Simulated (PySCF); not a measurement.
C$_{4}$H$_{10}$In (SMILES C[CH2][In+][CH2]C), charge +1, singlet, at a GFN2-xTB geometry (such geometries of metal compounds can be far from the true shape) (all electrons, no relativity).

The PySCF input:
```python
from pyscf import gto, scf, dft

mol = gto.M(
    atom='''
In   -0.00325323   -0.00118182   -0.00075075
C    -0.26388659   -0.73201592    2.27317528
C     0.22828659   -2.14031481    2.44634191
H    -1.33630667   -0.61904132    2.43933074
H     0.31543215    0.00627723    2.82972437
H     1.29309220   -2.23290490    2.22233056
H    -0.33590699   -2.84966766    1.83718266
H     0.09057852   -2.42950229    3.49201022
C     0.25506796    0.72881234   -2.27521036
C    -0.20245158    2.14970000   -2.44037993
H    -0.34820496    0.00710143   -2.82806737
H     1.32262360    0.58878643   -2.45170842
H     0.38555276    2.84271358   -1.83494779
H    -1.26235605    2.26905968   -2.20601560
H    -0.06719440    2.43799713   -3.48661384
''',
    basis='3-21g',
    charge=1,
    verbose=4,
)

mf = dft.RKS(mol)
mf.xc = 'b3lyp'
mf.kernel()
```

Problem. What does this run give for the number of basis functions, HOMO-LUMO gap, nuclear repulsion energy, total energy, Mulliken (on the basis functions themselves) charges in atom order, HOMO energy?

Solution. 
- number of basis functions = 87
- HOMO-LUMO gap = 4.39 eV
- nuclear repulsion energy = 404.5574 Eh
- total energy = -5874.5751 Eh
- Mulliken (on the basis functions themselves) charges in atom order = In1 0.89, C2 -0.58, C3 -0.60, H4 0.26, H5 0.26, H6 0.22, H7 0.22, H8 0.26, C9 -0.58, C10 -0.60, H11 0.26, H12 0.26, H13 0.22, H14 0.22, H15 0.26
- HOMO energy = -10.96 eV
